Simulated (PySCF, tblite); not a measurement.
C6H8AlB.
Bonds: B1–C2, C2–C3, C3–C4 (triple), C4–Al5, Al5–C6, C6–C7 (triple), C7–C8. Hydrogens: H9, H10 on B1; H11, H12 on C2; H13 on Al5; H14, H15, H16 on C8.

Jobs on this species (16 atoms, 62 electrons) with PySCF (density fitting) and tblite. Hardware of each: an Intel Xeon at 2.70 GHz with one thread, on a shared host. Times come from a shared host and carry two figures at best.

```json
{"level and settings": "GFN2-xTB", "work": "Hessian by finite differences", "basis functions": "–", "SCF cycles": "–", "wall time": "–"}
{"level and settings": "PBE0/pcSseg-1", "work": "shieldings, charges and field gradients", "basis functions": "183", "SCF cycles": "?", "wall time": "?"}
{"level and settings": "GFN2-xTB", "work": "L-BFGS relaxation", "basis functions": "–", "SCF cycles": "–", "wall time": "–"}
```

Problem. Fill in the missing figures.

Solution. 
- PBE0/pcSseg-1; shieldings, charges and field gradients: 41 s, 14 SCF cycles
